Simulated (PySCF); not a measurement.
**Dipole polarisabilities along the noble gases**

Calculated with PySCF 2.14 for the ground configurations, without spin-orbit coupling: coupled response for Hartree-Fock and DFT, finite fields for MP2 and CCSD(T), with He nothing; Ne 1s2; Ar [Ne]; Kr [Ar] 3d10; Xe [Kr] 4d10; Rn 5s2 5p6 5d10 frozen. Mean α in bohr³, C₆ of like pairs in atomic units.

```json
{"species": "He 1s2 (aug-cc-pVQZ-DK, spin-free X2C)", "α UHF": "1.321", "α PBE": "1.568", "α PBE0": "1.486", "α MP2": "1.360", "α CCSD(T)": "1.384", "α recommended (Schwerdtfeger and Nagle)": "1.384", "C₆ UHF": "1.375", "C₆ PBE": "1.728", "C₆ PBE0": "1.609"}
{"species": "Ne [Ne] (aug-cc-pVQZ-DK, spin-free X2C)", "α UHF": "2.332", "α PBE": "2.885", "α PBE0": "2.690", "α MP2": "2.624", "α CCSD(T)": "2.599", "α recommended (Schwerdtfeger and Nagle)": "2.661", "C₆ UHF": "5.478", "C₆ PBE": "7.112", "C₆ PBE0": "6.529"}
{"species": "Ar [Ar] (aug-cc-pV(Q+d)Z, non-relativistic)", "α UHF": "10.75", "α PBE": "11.86", "α PBE0": "11.38", "α MP2": "11.15", "α CCSD(T)": "11.11", "α recommended (Schwerdtfeger and Nagle)": "11.083 ± 0.007", "C₆ UHF": "62.03", "C₆ PBE": "69.78", "C₆ PBE0": "66.38"}
{"species": "Kr [Kr] (aug-cc-pVQZ-DK, spin-free X2C)", "α UHF": "16.35", "α PBE": "17.92", "α PBE0": "17.21", "α MP2": "16.89", "α CCSD(T)": "16.88", "α recommended (Schwerdtfeger and Nagle)": "16.78 ± 0.02", "C₆ UHF": "125.4", "C₆ PBE": "139.7", "C₆ PBE0": "133.1"}
{"species": "Xe [Xe] (aug-cc-pVQZ-DK3, spin-free X2C)", "α UHF": "26.73", "α PBE": "28.92", "α PBE0": "27.82", "α MP2": "27.48", "α CCSD(T)": "27.44", "α recommended (Schwerdtfeger and Nagle)": "27.32 ± 0.2", "C₆ UHF": "280.3", "C₆ PBE": "306.9", "C₆ PBE0": "293.3"}
{"species": "Rn [Rn] (aug-cc-pVQZ-PP with ECP60MDF, ECP)", "α UHF": "32.82", "α PBE": "35.74", "α PBE0": "34.32", "α MP2": "33.83", "α CCSD(T)": "33.84", "α recommended (Schwerdtfeger and Nagle)": "35 ± 2", "C₆ UHF": "397.1", "C₆ PBE": "439.0", "C₆ PBE0": "418.8"}
```

Hartree-Fock lacks correlation. PBE lies above the recommended values here, as self-interaction makes its density too diffuse. MP2 and CCSD(T) carry the error of the frozen core. All values carry a basis error.

Timing: 3 of the runs behind this (PySCF) took 9.7 to 20 s of wall time each, on one thread of Arm Neoverse V1. The hosts were shared with other jobs, which can slow a run. Work shared with other runs, such as the integrals, isn't counted.
